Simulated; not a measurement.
Calculated with an electronic-structure code (gas phase, PBE0-D4/def2-TZVP geometries, no zero-point term in ΔE). CCSD(T)/CBS adds triple-zeta CCSD(T) − MP2 to the extrapolated MP2 energy (def2 sets, frozen cores). This one scheme is used for every species. Functionals use def2-TZVPP. B3LYP here is the variant with VWN-RPA as its local correlation; programs differ in this. HSE06 is defined as in plane-wave codes. Triplets are unrestricted, without spin–orbit coupling.

Reaction (formal loss of a carbene): `BN(C)C` → `BNC` + `[CH2]` (triplet)

```json
{"level": "LDA (SPW92)", "ΔE (kcal/mol)": "117.4", "difference from CCSD(T)/CBS": "18.4"}
{"level": "PBE-D4", "ΔE (kcal/mol)": "100.4", "difference from CCSD(T)/CBS": "1.4"}
{"level": "revPBE-D4", "ΔE (kcal/mol)": "97.7", "difference from CCSD(T)/CBS": "-1.3"}
{"level": "BLYP-D4", "ΔE (kcal/mol)": "97.5", "difference from CCSD(T)/CBS": "-1.5"}
{"level": "r2SCAN-D4", "ΔE (kcal/mol)": "93.4", "difference from CCSD(T)/CBS": "-5.6"}
{"level": "B97M-V", "ΔE (kcal/mol)": "98.7", "difference from CCSD(T)/CBS": "-0.3"}
{"level": "B3LYP-D4", "ΔE (kcal/mol)": "97.2", "difference from CCSD(T)/CBS": "-1.8"}
{"level": "HSE06-D4", "ΔE (kcal/mol)": "98.2", "difference from CCSD(T)/CBS": "-0.8"}
{"level": "BHLYP-D4", "ΔE (kcal/mol)": "94.3", "difference from CCSD(T)/CBS": "-4.7"}
{"level": "CAM-B3LYP-D4", "ΔE (kcal/mol)": "98.3", "difference from CCSD(T)/CBS": "-0.7"}
{"level": "ωB97X-V", "ΔE (kcal/mol)": "101.5", "difference from CCSD(T)/CBS": "2.5"}
{"level": "ωB97M-V", "ΔE (kcal/mol)": "99.3", "difference from CCSD(T)/CBS": "0.3"}
{"level": "B2PLYP", "ΔE (kcal/mol)": "96.5", "difference from CCSD(T)/CBS": "-2.5"}
{"level": "PBE-QIDH", "ΔE (kcal/mol)": "97.9", "difference from CCSD(T)/CBS": "-1.1"}
{"level": "PBE", "ΔE (kcal/mol)": "98.7", "difference from CCSD(T)/CBS": "-0.3"}
{"level": "revPBE", "ΔE (kcal/mol)": "92.2", "difference from CCSD(T)/CBS": "-6.8"}
{"level": "BLYP", "ΔE (kcal/mol)": "93.7", "difference from CCSD(T)/CBS": "-5.3"}
{"level": "r2SCAN", "ΔE (kcal/mol)": "92.9", "difference from CCSD(T)/CBS": "-6.1"}
{"level": "PBE0", "ΔE (kcal/mol)": "96.7", "difference from CCSD(T)/CBS": "-2.3"}
{"level": "B3LYP", "ΔE (kcal/mol)": "94.5", "difference from CCSD(T)/CBS": "-4.5"}
{"level": "r2SCANh", "ΔE (kcal/mol)": "92.4", "difference from CCSD(T)/CBS": "-6.6"}
{"level": "r2SCAN0", "ΔE (kcal/mol)": "91.8", "difference from CCSD(T)/CBS": "-7.2"}
{"level": "HSE06", "ΔE (kcal/mol)": "96.9", "difference from CCSD(T)/CBS": "-2.1"}
{"level": "CAM-B3LYP", "ΔE (kcal/mol)": "96.9", "difference from CCSD(T)/CBS": "-2.1"}
{"level": "LC-ωPBE", "ΔE (kcal/mol)": "95.7", "difference from CCSD(T)/CBS": "-3.3"}
{"level": "RPA@PBE/def2-TZVPP", "ΔE (kcal/mol)": "95.6", "difference from CCSD(T)/CBS": "-3.4"}
{"level": "HF/def2-SVP", "ΔE (kcal/mol)": "65.3", "difference from CCSD(T)/CBS": "-33.7"}
{"level": "MP2/def2-SVP", "ΔE (kcal/mol)": "97.6", "difference from CCSD(T)/CBS": "-1.4"}
{"level": "CCSD/def2-SVP", "ΔE (kcal/mol)": "93.6", "difference from CCSD(T)/CBS": "-5.4"}
{"level": "CCSD(T)/def2-SVP", "ΔE (kcal/mol)": "95.9", "difference from CCSD(T)/CBS": "-3.1"}
{"level": "HF/def2-TZVPP", "ΔE (kcal/mol)": "63.1", "difference from CCSD(T)/CBS": "-35.9"}
{"level": "MP2/def2-TZVPP", "ΔE (kcal/mol)": "99.6", "difference from CCSD(T)/CBS": "0.6"}
{"level": "SCS-MP2/def2-TZVPP", "ΔE (kcal/mol)": "99.8", "difference from CCSD(T)/CBS": "0.8"}
{"level": "CCSD/def2-TZVPP", "ΔE (kcal/mol)": "93.7", "difference from CCSD(T)/CBS": "-5.3"}
{"level": "CCSD(T)/def2-TZVPP", "ΔE (kcal/mol)": "96.6", "difference from CCSD(T)/CBS": "-2.4"}
{"level": "HF/def2-QZVPP", "ΔE (kcal/mol)": "63.1", "difference from CCSD(T)/CBS": "-35.9"}
{"level": "MP2/def2-QZVPP", "ΔE (kcal/mol)": "101.0", "difference from CCSD(T)/CBS": "2.0"}
{"level": "HF/CBS(def2)", "ΔE (kcal/mol)": "63.1", "difference from CCSD(T)/CBS": "-35.9"}
{"level": "MP2/CBS(def2)", "ΔE (kcal/mol)": "102.0", "difference from CCSD(T)/CBS": "3.0"}
{"level": "CCSD/CBS(def2)", "ΔE (kcal/mol)": "96.1", "difference from CCSD(T)/CBS": "-2.9"}
{"level": "CCSD(T)/CBS", "ΔE (kcal/mol)": "99.0", "difference from CCSD(T)/CBS": "0"}
```

Largest T1 diagnostic among the species: 0.012.

From PBE to PBE0 (25 % exact exchange), in def2-TZVPP and without D4, ΔE moves by −2.0 kcal/mol. The D4 term adds +2.7 kcal/mol with B3LYP and +1.4 kcal/mol with PBE0; it sums over pairs of atoms, weighted by their polarisabilities, and B3LYP, whose exchange is more repulsive, gets the larger term. Leaving LDA and LC-ωPBE aside and taking each functional with its dispersion term where it has one, the values, not all of them listed here, spread over 9.2 kcal/mol, from r2SCAN0-D4 to ωB97X-V. LDA lies +18.6 kcal/mol from PBE without D4.

CCSD(T)/CBS has its own doubt, a few kJ/mol and more with outer-core shells, so smaller differences from it don't rank the levels.

Wall times of runs on species here (3 to 12 atoms): CCSD(T)/def2-SVP single point (3 runs), 0.46 to 8.5 s each; BHLYP-D4/def2-TZVPP single point (3 runs), 0.41 to 5.5 s each; PBE-D4/def2-TZVPP single point (3 runs), 0.5 to 6.5 s each; wB97X-V/def2-TZVPP single point (3 runs), 0.96 to 17 s each; PBE0-D4/def2-TZVP relaxation (3 runs), 2.4 to 36 s each; MP2/def2-QZVPP single point (2 runs), 4.6 to 55 s each. They ran on 2 to 4 threads of AMD EPYC 7R13 or Arm Neoverse V2 (where recorded). Some hosts were shared with other jobs. The program was a development build.
